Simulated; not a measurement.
At+, 84 electrons, occupied as [Hg] 6p4.

Calculated with a radial shooting solver on a logarithmic mesh with Libxc functionals: Dirac Kohn-Sham, BP86, spin-unpolarised, spherical densities, finite nucleus; open shells are shared between the two j in proportion to 2j + 1; Fermi nuclear charge, rms radius 5.5391 fm.

Energy parts (Ry):
| part | energy |
|---|---|
| total | -45843.2347 |
| kinetic | 54046.5590 |
| electron-nucleus | -116516.8848 |
| Hartree | 17462.6975 |
| exchange-correlation | -835.6064 |

Orbitals (lengths in bohr, moments of r in powers of bohr; <r^-3> diverges for s and p1/2):
orbital     occ.  eigenvalue (Ry)  <r^-3>
1s1/2          2        -7033.152       -
2s1/2          2        -1274.454       -
2p1/2          2        -1226.351       -
2p3/2          4        -1035.212   26580
3s1/2          2        -311.4139       -
3p1/2          2        -289.4549       -
3p3/2          4        -246.3702    6371
3d3/2          4        -210.3484    1123
3d5/2          6        -201.2884   901.6
4s1/2          2        -73.83700       -
4p1/2          2        -64.17055       -
4p3/2          4        -53.41158    1601
4d3/2          4        -37.67760   259.0
4d5/2          6        -35.67128   202.8
4f5/2          6        -15.17498   46.53
4f7/2          8        -14.69760   43.94
5s1/2          2        -14.31196       -
5p1/2          2        -10.85351       -
5p3/2          4         -8.66022   322.8
5d3/2          4         -3.73292   38.08
5d5/2          6         -3.44453   29.19
6s1/2          2         -2.04719       -
6p1/2    1.33333         -1.25452       -
6p3/2    2.66667         -1.00714   34.97

The highest occupied level is 6p3/2 at -13.703 eV. For comparison, the ionisation energy in NIST's Atomic Spectra Database is 17.88 eV (semi-empirical). In exact Kohn-Sham theory the highest level is minus the ionisation energy, but local and semilocal functionals leave it too shallow, through self-interaction and a potential that decays too fast; potentials with the right tail come closer. The density falls to 0.001 e/bohr^3 at r = 4.32 bohr.

Beside tabulated values, note that spin-unpolarised runs miss the spin-polarisation part of the exchange energy of open shells.

Cost: the calculation behind this took 0.09 s (wall time) on one thread (processor not recorded).
